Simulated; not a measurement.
Question: All-electron atom: the berkelium ion Bk93+ in [He] 2s2 (the NIST ground configuration). Method: non-relativistic Kohn-Sham, LDA (Slater exchange, Perdew-Wang correlation), spin-unpolarised, spherical densities, point nucleus; relativity is left out, which matters for an element this heavy; computed with a radial shooting solver on a logarithmic mesh with Libxc functionals. Some entries of the table are withheld. Estimate them.

orbital  occ.  eigenvalue (Ry)  <r> (bohr)  <r^2> (bohr^2)
1s          2        -9158.906     0.01555       0.0003225
2s          2        -2235.139     0.06284        0.004608
2p          0              (1)         (2)        0.003327
3s          0        -981.5657      0.1423         0.02301

Answer: 
(1) 2p eigenvalue (Ry): -2219.474
(2) 2p <r> (bohr): 0.05263

The run behind this took 0.03 s of wall time on one thread (processor not recorded).
